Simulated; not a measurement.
Basis sets compared for [Cu(CO)2]+ (CuC2O2⁺). The state is a singlet with charge 1. Geometry B3LYP-D4/def2-SVP. The program on 4 threads of Arm Neoverse V1 on a shared host; times are rough, and most runs start from earlier orbitals.

```xyz
5

Cu   -0.0016   -0.0009   -0.0010
C     0.2005   -1.6021    1.0626
O     0.3182   -2.5296    1.6791
C    -0.2011    1.6018   -1.0629
O    -0.3161    2.5308   -1.6777
```

| level | functions | energy (Eh) | HOMO (eV) | LUMO (eV) | wall time |
| --- | --- | --- | --- | --- | --- |
| PBE-D4/def2-SVP | 87 | -1866.0501 | -12.82 | -8.82 | 0.7 s |
| PBE0-D4/def2-SVP | 87 | -1866.0393 | -14.47 | -7.71 | 0.85 s |

Problem. Estimate the rows for PBE-D4/def2-TZVP (with forces), PBE0-D4/def2-TZVP.

Solution. 
```csv
level,functions,energy (Eh),HOMO (eV),LUMO (eV),wall time
PBE-D4/def2-TZVP (with forces),169,-1866.5627,-12.92,-8.93,1.4 s
PBE0-D4/def2-TZVP,169,-1866.5447,-14.54,-7.79,1.7 s
```
